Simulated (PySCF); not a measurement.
PySCF input for Al(H)2(OH)(OH2) (AlH5O2), SMILES O.[OH][AlH2] (of its parts, which are bonded in the computed structure), neutral, multiplicity 1, TDDFT-LC-ωPBE/def2-SVPD. Coordinates come from a r2SCAN-D4/def2-TZVP optimisation.

```python
import numpy as np
from pyscf import gto, scf, dft, tdscf

mol = gto.M(
    atom='''
    Al    0.62619002   -0.38921061   -0.13673406
    H     1.19871368   -1.08821705    1.17778431
    H     1.59616158   -0.00140402   -1.33480379
    O    -1.03915309   -0.70948447   -0.53675702
    H    -1.32601494   -1.05310490   -1.38257394
    O    -0.04444325    1.30084116    0.68561831
    H    -0.98475367    1.13376906    0.47909405
    H     0.04419392    1.33784136    1.64715169
    ''',
    basis='def2-SVPD',
    charge=0,
    spin=0,
    max_memory=1600,
    verbose=4,
)
mf = dft.RKS(mol, xc='lc_wpbe').density_fit(auxbasis='def2-universal-jkfit')
mf.grids.level = 3
mf.conv_tol = 1e-9
mf.max_cycle = 100
mf.kernel()
mf.grids = dft.Grids(mol).set(level=1).build(with_non0tab=True)  # coarser grid for the response kernel
td = tdscf.TDDFT(mf)
td.singlet = True
td.nstates = 10
td.conv_tol = 1e-4
td.kernel(x0=td.get_init_guess(mf, 15))
td.analyze()
tt = tdscf.TDA(mf)
tt.singlet = False
tt.nstates = 4
tt.conv_tol = 1e-4
tt.kernel(x0=tt.get_init_guess(mf, 9))
tt.analyze(verbose=3)
```

It prints:

```
PySCF version 2.14.0

[INPUT] verbose = 4
[INPUT] num. atoms = 8
[INPUT] num. electrons = 34
[INPUT] charge = 0
[INPUT] spin (= nelec alpha-beta = 2S) = 0
[INPUT] symmetry False subgroup None
[INPUT] Mole.unit = angstrom
[INPUT] Symbol           X                Y                Z      unit          X                Y                Z       unit  Magmom
[INPUT]  1 Al     0.626190020000  -0.389210610000  -0.136734060000 AA    1.183327639736  -0.735501457675  -0.258389925300 Bohr   0.0
[INPUT]  2 H      1.198713680000  -1.088217050000   1.177784310000 AA    2.265240556970  -2.056432188582   2.225689779710 Bohr   0.0
[INPUT]  3 H      1.596161580000  -0.001404020000  -1.334803790000 AA    3.016308236753  -0.002653213273  -2.522413593131 Bohr   0.0
[INPUT]  4 O     -1.039153090000  -0.709484470000  -0.536757020000 AA   -1.963714741596  -1.340731337932  -1.014323763238 Bohr   0.0
[INPUT]  5 H     -1.326014940000  -1.053104900000  -1.382573940000 AA   -2.505805073682  -1.990079841437  -2.612686093561 Bohr   0.0
[INPUT]  6 O     -0.044443250000   1.300841160000   0.685618310000 AA   -0.083985570586   2.458233523962   1.295630831887 Bohr   0.0
[INPUT]  7 H     -0.984753670000   1.133769060000   0.479094050000 AA   -1.860914736460   2.142513011906   0.905356542409 Bohr   0.0
[INPUT]  8 H      0.044193920000   1.337841360000   1.647151690000 AA    0.083514405171   2.528153768516   3.112665579714 Bohr   0.0

nuclear repulsion = 115.134314351791
number of shells = 48
number of NR pGTOs = 158
number of NR cGTOs = 110
basis = def2-SVPD
ecp = {}


[settings echo left out]
init E= -395.43318655457
  HOMO = -0.34329473479469  LUMO = 0.00443449876871238  gap/eV = 9.46219
cycle= 1 E= -395.478312531543  delta_E= -0.0451  |g|= 0.811  |ddm|= 2.73
  HOMO = -0.249851672037424  LUMO = 0.0518786600484304  gap/eV = 8.21050
cycle= 2 E= -395.473796706047  delta_E= 0.00452  |g|= 0.871  |ddm|=  1.7
  HOMO = -0.374476851452471  LUMO = 0.0440340470869804  gap/eV = 11.38826
cycle= 3 E= -395.609503883576  delta_E= -0.136  |g|= 0.0625  |ddm|=  0.7
  HOMO = -0.376016222566765  LUMO = 0.0471900339202351  gap/eV = 11.51603
cycle= 4 E= -395.610299531174  delta_E= -0.000796  |g|= 0.0314  |ddm|= 0.127
  HOMO = -0.376665603874163  LUMO = 0.0482556914868013  gap/eV = 11.56270
cycle= 5 E= -395.610491787295  delta_E= -0.000192  |g|= 0.00909  |ddm|= 0.0349
  HOMO = -0.376520783263298  LUMO = 0.0480532118920065  gap/eV = 11.55325
cycle= 6 E= -395.610510577269  delta_E= -1.88e-05  |g|= 0.000779  |ddm|= 0.0129
  HOMO = -0.376511171505165  LUMO = 0.0480052834474805  gap/eV = 11.55168
cycle= 7 E= -395.610511093272  delta_E= -5.16e-07  |g|= 0.000154  |ddm|= 0.00284
  HOMO = -0.376505609573216  LUMO = 0.048006448890213  gap/eV = 11.55156
cycle= 8 E= -395.610511111029  delta_E= -1.78e-08  |g|= 3.93e-05  |ddm|= 0.000511
  HOMO = -0.376511032172121  LUMO = 0.048006473714727  gap/eV = 11.55171
cycle= 9 E= -395.610511111012  delta_E= 1.64e-11  |g|= 1e-05  |ddm|= 0.000132
  HOMO = -0.376510729371202  LUMO = 0.0480067111737856  gap/eV = 11.55171
Extra cycle  E= -395.610511111107  delta_E= -9.47e-11  |g|= 4.86e-06  |ddm|= 2.9e-05
converged SCF energy = -395.610511111107
tot grids = 29072


******** <class 'pyscf.tdscf.rks.TDDFT'> for <class 'pyscf.df.df_jk.DFRKS'> ********
nstates = 10 singlet
deg_eia_thresh = 1.000e-03
wfnsym = None
conv_tol = 0.0001
eigh lindep = 1e-12
eigh level_shift = 0
eigh max_cycle = 100


Excitation energies (eV)
[6.82650977 7.24415795 8.11998925 8.16589407 8.42752427 8.5857562
 8.72036321 8.88969537 9.44581217 9.55044605]

** Singlet excitation energies and oscillator strengths **
Excited State   1:      6.82651 eV    181.62 nm  f=0.0093
      17 -> 18       -0.30949
      17 -> 19        0.53836
      17 -> 20       -0.14072
      17 -> 21       -0.19688
      17 -> 22        0.13028
      17 -> 28       -0.11364
Excited State   2:      7.24416 eV    171.15 nm  f=0.0256
      15 -> 19       -0.10856
      17 -> 18        0.51344
      17 -> 19        0.25265
      17 -> 20       -0.26029
      17 -> 21        0.16647
Excited State   3:      8.11999 eV    152.69 nm  f=0.0877
      14 -> 18        0.10325
      15 -> 18       -0.24215
      15 -> 19       -0.15952
      15 -> 20        0.13488
      16 -> 18        0.23261
      16 -> 19        0.40390
      16 -> 20       -0.23794
      17 -> 18       -0.11392
      17 -> 22       -0.18869
Excited State   4:      8.16589 eV    151.83 nm  f=0.0116
      17 -> 18       -0.25497
      17 -> 19       -0.20148
      17 -> 20       -0.49752
      17 -> 21        0.26960
Excited State   5:      8.42752 eV    147.12 nm  f=0.1248
      14 -> 19        0.11158
      15 -> 18        0.23603
      15 -> 19        0.27880
      15 -> 20       -0.18999
      16 -> 18        0.35502
      16 -> 19        0.10566
      16 -> 20       -0.16446
      17 -> 22        0.25478
      17 -> 23        0.10288
Excited State   6:      8.58576 eV    144.41 nm  f=0.2715
      15 -> 19       -0.16796
      16 -> 18        0.34589
      16 -> 19       -0.36401
      16 -> 21        0.14759
      17 -> 19       -0.12147
      17 -> 20       -0.18807
      17 -> 21       -0.24060
      17 -> 23       -0.15241
Excited State   7:      8.72036 eV    142.18 nm  f=0.1289
      15 -> 18        0.28311
      15 -> 19       -0.36934
      16 -> 18        0.15039
      17 -> 18       -0.14955
      17 -> 19        0.10863
      17 -> 20        0.16523
      17 -> 21        0.32505
Excited State   8:      8.88970 eV    139.47 nm  f=0.1026
      15 -> 18       -0.33027
      15 -> 19        0.21978
      15 -> 21       -0.10207
      16 -> 18        0.15986
      16 -> 19       -0.22034
      17 -> 20        0.15400
      17 -> 21        0.33612
      17 -> 23        0.15940
      17 -> 24       -0.10804
      17 -> 27       -0.12008
Excited State   9:      9.44581 eV    131.26 nm  f=0.0239
      14 -> 18        0.14878
      15 -> 18        0.18864
      15 -> 19        0.13325
      15 -> 20       -0.13582
      16 -> 19       -0.13701
      17 -> 19        0.17002
      17 -> 22       -0.50476
      17 -> 24        0.16116
Excited State  10:      9.55045 eV    129.82 nm  f=0.0736
      14 -> 19       -0.19806
      15 -> 19       -0.14492
      15 -> 21        0.19343
      15 -> 27       -0.10279
      16 -> 21       -0.17600
      16 -> 23        0.10286
      16 -> 24       -0.10167
      17 -> 23        0.43172
      17 -> 24       -0.16059
      17 -> 25       -0.17955

** Transition electric dipole moments (AU) **
state          X           Y           Z        Dip. S.      Osc.
  1         0.0358      0.0371     -0.2301      0.0556      0.0093
  2         0.0094      0.1731      0.3376      0.1440      0.0256
  3        -0.3531      0.2932     -0.4798      0.4409      0.0877
  4         0.0722     -0.1980     -0.1160      0.0579      0.0116
  5        -0.6066      0.0234      0.4856      0.6043      0.1248
  6         0.2108      1.0829     -0.2709      1.2905      0.2715
  7        -0.1213      0.1357      0.7551      0.6032      0.1289
  8        -0.0365     -0.1902      0.6586      0.4712      0.1026
  9        -0.0875      0.0388     -0.3068      0.1033      0.0239
 10        -0.2286     -0.5050     -0.0858      0.3146      0.0736

** Transition velocity dipole moments (imaginary part, AU) **
state          X           Y           Z        Dip. S.      Osc.
  1         0.0105      0.0079     -0.0590      0.0037      0.0097
  2         0.0037      0.0439      0.0977      0.0115      0.0288
  3        -0.1062      0.0878     -0.1473      0.0407      0.0908
  4         0.0237     -0.0567     -0.0368      0.0051      0.0114
  5        -0.1918      0.0063      0.1522      0.0600      0.1292
  6         0.0708      0.3467     -0.0919      0.1337      0.2824
  7        -0.0382      0.0389      0.2480      0.0645      0.1342
  8        -0.0116     -0.0630      0.2225      0.0536      0.1094
  9        -0.0274      0.0122     -0.1076      0.0125      0.0240
 10        -0.0775     -0.1783     -0.0283      0.0386      0.0733

** Transition magnetic dipole moments (imaginary part, AU) **
state          X           Y           Z
  1        -1.4082      0.0828     -0.1441
  2         0.0147      1.3099      0.5681
  3        -0.2641     -0.8492      0.7647
  4         0.2257      0.9677      0.4839
  5         0.0534      0.1337      0.4946
  6        -0.1433     -0.1671     -1.2197
  7         0.6100      0.7511     -0.2093
  8        -0.0741      0.5905      0.1864
  9         0.1188     -0.3078      0.1076
 10         0.1055     -0.2258      0.9766


******** <class 'pyscf.tdscf.rks.TDA'> for <class 'pyscf.df.df_jk.DFRKS'> ********
nstates = 4 triplet
deg_eia_thresh = 1.000e-03
wfnsym = None
conv_tol = 0.0001
eigh lindep = 1e-12
eigh level_shift = 0
eigh max_cycle = 100


Excitation energies (eV)
[6.23416142 6.86273096 7.40878111 7.51123075]

** Triplet excitation energies and oscillator strengths **
Excited State   1:      6.23416 eV    198.88 nm  f=0.0000
Excited State   2:      6.86273 eV    180.66 nm  f=0.0000
Excited State   3:      7.40878 eV    167.35 nm  f=0.0000
Excited State   4:      7.51123 eV    165.07 nm  f=0.0000
```

The run converged.
